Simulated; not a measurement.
`C[CH](C)[InH2]` + `OBN([SiH3])[SiH3]` → `[SiH3][N]([SiH3])[InH2]` + `CC(C)BO`  (redistribution)

Computed with an electronic-structure code on PBE0-D4/def2-TZVP structures; ΔE is electronic, products minus reactants. CBS: MP2 limit from def2 TZ/QZ plus the TZ coupled-cluster correction, frozen cores. Functionals use def2-TZVPP. B3LYP here is the variant with VWN-RPA as its local correlation; programs differ in this. def2 core potentials past Kr. For In outer-core shells are correlated without core-valence functions, which leaves a few kJ/mol of doubt a bond. One conformer a species, not always the lowest.

Is it downhill or uphill in electronic energy at CCSD(T)/CBS, and by how much? (An estimate is asked.)

The calculation gave: Uphill: ΔE = +31.1 kJ/mol.

What do these levels give: PBE-D4, PBE0-D4, B3LYP-D4, ωB97X-V, ωB97M-V, B2PLYP, PBE0, CCSD(T)/def2-TZVPP, HF/def2-QZVPP, MP2/def2-QZVPP, SCS-MP2/def2-QZVPP, CCSD/CBS(def2)? (Best estimate.)

The program gave: PBE-D4 36.5, PBE0-D4 37.7, B3LYP-D4 38.5, ωB97X-V 34.4, ωB97M-V 37.2, B2PLYP 35.4, PBE0 38.0, CCSD(T)/def2-TZVPP 33.7, HF/def2-QZVPP 36.1, MP2/def2-QZVPP 33.0, SCS-MP2/def2-QZVPP 32.1, CCSD/CBS(def2) 32.3 kJ/mol.

Largest T1 diagnostic among the species: 0.015.

Wall-clock times of runs on species here (12 to 14 atoms): PBE-D4/def2-TZVPP single point (4 runs), 2.9 to 6 s each on 2 to 4 threads; CCSD(T)/def2-TZVPP single point (4 runs), 34 s to 4.7 min each on 2 to 4 threads, plus one NVIDIA H100 GPU for one of the runs. The processor was Arm Neoverse V1 (where recorded). Some hosts and some GPUs were shared, and the program was a development build.
